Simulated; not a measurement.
Reactions of F3ISn, SMILES `[F][Sn]([F])([F])[I]`.

Calculated with an electronic-structure code (gas phase, PBE0-D4/def2-TZVP geometries, no zero-point term in ΔE). CCSD(T)/CBS is the MP2 limit (def2-TZVPP, def2-QZVPP) plus CCSD(T) − MP2 in def2-TZVPP, frozen cores. This one scheme is used for every species. DFT in def2-TZVPP. B3LYP here is the variant with VWN-RPA as its local correlation; programs differ in this. Elements past krypton have def2 core potentials. For Ga, I, Sn outer-core shells are correlated without core-valence functions, which leaves a few kJ/mol of doubt a bond. Scalar relativity is left out up to krypton. One conformer a species, not always the lowest.

```json
{"reaction": "`[F][Sn]([F])([F])[I]` + `C[BH][GaH][CH3]` → `[F][SnH]([F])[I]` + `C[BH][Ga]([CH3])[F]`", "HF/CBS(def2) (kJ/mol)": "-78", "PBE0-D4 (kJ/mol)": "-75", "B3LYP-D4 (kJ/mol)": "-77", "MP2/CBS(def2) (kJ/mol)": "-73", "CCSD(T)/CBS(def2) (kJ/mol)": "-71"}
{"reaction": "`[F][Sn]([F])([F])[I]` + H₂O → `[OH][Sn]([F])([F])[F]` + HI", "HF/CBS(def2) (kJ/mol)": "87", "PBE0-D4 (kJ/mol)": "96", "B3LYP-D4 (kJ/mol)": "91", "MP2/CBS(def2) (kJ/mol)": "102", "CCSD(T)/CBS(def2) (kJ/mol)": "94"}
{"reaction": "`[F][Sn]([F])([F])[I]` + `O[SiH3]` → `[F][Sn]([F])([F])[O][SiH3]` + HI", "HF/CBS(def2) (kJ/mol)": "69", "PBE0-D4 (kJ/mol)": "86", "B3LYP-D4 (kJ/mol)": "80", "MP2/CBS(def2) (kJ/mol)": "85", "CCSD(T)/CBS(def2) (kJ/mol)": "77"}
{"reaction": "`[F][Sn]([F])([F])[I]` + NH₃ → `[NH2][Sn]([F])([F])[F]` + HI", "HF/CBS(def2) (kJ/mol)": "99", "PBE0-D4 (kJ/mol)": "101", "B3LYP-D4 (kJ/mol)": "99", "MP2/CBS(def2) (kJ/mol)": "106", "CCSD(T)/CBS(def2) (kJ/mol)": "99"}
{"reaction": "`[F][Sn]([F])([F])[I]` + H₂ → `[F][SnH]([F])[F]` + HI", "HF/CBS(def2) (kJ/mol)": "62", "PBE0-D4 (kJ/mol)": "76", "B3LYP-D4 (kJ/mol)": "77", "MP2/CBS(def2) (kJ/mol)": "96", "CCSD(T)/CBS(def2) (kJ/mol)": "83"}
{"reaction": "`[F][Sn]([F])([F])[I]` + SiH₄ → `[F][Sn]([F])([F])[SiH3]` + HI", "HF/CBS(def2) (kJ/mol)": "65", "PBE0-D4 (kJ/mol)": "43", "B3LYP-D4 (kJ/mol)": "46", "MP2/CBS(def2) (kJ/mol)": "60", "CCSD(T)/CBS(def2) (kJ/mol)": "53"}
```

Largest T1 diagnostic: 0.015, for `[OH][Sn]([F])([F])[F]`.

Wall times of runs on species here (2 to 12 atoms): PBE0-D4/def2-TZVPP single point (15 runs), 0.05 to 4.1 s each on 2 to 8 threads; CCSD(T)/def2-QZVPP single point (6 runs), 0.15 to 12 s each on 2 threads, plus one NVIDIA H100 GPU for one of the runs; PBE0-D4/def2-TZVP relaxation (15 runs), 0.15 to 92 s each on 2 to 8 threads; PBE0-D4/def2-TZVP vibrational analysis (13 runs), 0.15 s to 2.6 min each on 2 to 8 threads. They ran on various AMD EPYC, Arm Neoverse and Intel Xeon processors (where recorded). Some hosts and some GPUs were shared, and the program was a development build.
